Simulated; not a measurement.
A set of 12 reactions (isomerisation), with CCSD(T)/CBS values in kJ/mol:

```json
{"reaction": "`CC(C)[Si]Cl` → `C[Si@H]1C[C@H]1Cl`", "ΔE": "100.7"}
{"reaction": "`[SiH3][CH]1[AlH][GeH2]1` → `C[SiH]1[AlH][GeH2]1`", "ΔE": "-13.4"}
{"reaction": "`CNBCN` → `NBCCN`", "ΔE": "-45.8"}
{"reaction": "`C/C=C/C(C)C` → `C/C=C(/C)CC`", "ΔE": "-1.9"}
{"reaction": "`FC(Cl)C[SiH3]` → `C[SiH](Cl)CF`", "ΔE": "-171.4"}
{"reaction": "`C/C(O)=C/CCl` → `C=CC(Cl)OC`", "ΔE": "62.1"}
{"reaction": "`O=CB[SiH3]` → `[SiH3]B1CO1`", "ΔE": "-106.5"}
{"reaction": "`BNC=C` → `BC(C)=N`", "ΔE": "143.8"}
{"reaction": "`C=CN[SiH2]Cl` → `N=C([SiH3])CCl`", "ΔE": "227.6"}
{"reaction": "`N=C1N[SiH2]O1` → `OC1=N[SiH2]N1`", "ΔE": "59.9"}
{"reaction": "`C=CC(N)=O` → `C=C(O)C=N`", "ΔE": "68.1"}
{"reaction": "`[SiH3]C1(Cl)CC1` → `C[C@H]1C[Si@H]1Cl`", "ΔE": "-139.2"}
```

Program: an electronic-structure code. Geometries: PBE0-D4/def2-TZVP. ΔE: electronic, gas phase. CBS: MP2 limit from def2 TZ/QZ plus the TZ coupled-cluster correction, frozen cores. Double bonds are as drawn, so ΔE can hold a change between cis and trans. Functionals use def2-TZVPP. B3LYP here is the variant with VWN-RPA as its local correlation; programs differ in this. For Ge outer-core shells are correlated without core-valence functions, which leaves a few kJ/mol of doubt a bond. Scalar relativity is left out up to krypton. One conformer a species, not always the lowest. Close contacts that the SMILES don't draw, and that count in the energies: H···Al 1.92 Å in `[SiH3][CH]1[AlH][GeH2]1`.

Problem. Give the mean, mean absolute and largest difference (level minus CCSD(T)/CBS, kJ/mol) for: r2SCAN-D4, PBE0-D4, B3LYP-D4, ωB97X-V, ωB97M-V, B2PLYP, PBE, r2SCAN, B3LYP, HF/def2-TZVPP, SCS-MP2/def2-TZVPP, HF/def2-QZVPP, MP2/def2-QZVPP, HF/CBS(def2). (Best estimate.)

Solution. Computed: 
| level | mean | mean absolute | largest |
| --- | --- | --- | --- |
| r2SCAN-D4 | -1.3 | 4.3 | -19.1 |
| PBE0-D4 | -1.6 | 4.7 | -15.9 |
| B3LYP-D4 | 1.6 | 4.6 | -12.4 |
| ωB97X-V | -0.3 | 4.4 | -12.9 |
| ωB97M-V | 1.0 | 1.7 | 6.5 |
| B2PLYP | 1.2 | 2.9 | -7.9 |
| PBE | -2.4 | 6.9 | -23.7 |
| r2SCAN | -1.3 | 4.4 | -19.7 |
| B3LYP | 1.3 | 4.7 | -18.9 |
| HF/def2-TZVPP | 5.4 | 9.3 | 21.0 |
| SCS-MP2/def2-TZVPP | 1.4 | 2.6 | 8.3 |
| HF/def2-QZVPP | 5.5 | 9.1 | 20.3 |
| MP2/def2-QZVPP | 0.2 | 5.0 | 11.7 |
| HF/CBS(def2) | 5.5 | 9.1 | 20.2 |

The largest T1 diagnostic in the set is 0.021, for `O=CB[SiH3]` (customary mark 0.02).

CCSD(T)/CBS is a level of theory with its own doubt, and the functionals carry their triple-zeta basis error, so these figures describe this set and don't rank the functionals.

Wall times of runs on species here (9 to 18 atoms): PBE0-D4/def2-TZVPP single point (24 runs), 1.3 to 15 s each on 2 to 4 threads, plus one NVIDIA H100 GPU for 4 of the runs; wB97X-V/def2-TZVPP single point (24 runs), 2.8 to 16 s each on 2 to 4 threads, plus one NVIDIA H100 GPU for 4 of the runs; MP2/def2-QZVPP single point (24 runs), 8 to 38 s each on 2 to 4 threads, plus one NVIDIA H100 GPU for 4 of the runs; PBE0-D4/def2-TZVP vibrational analysis (11 runs), 56 s to 3.3 min each on 2 to 4 threads. They ran on various AMD EPYC, Arm Neoverse and Intel Xeon processors (where recorded). Some hosts and some GPUs were shared with other jobs. The program was a development build.
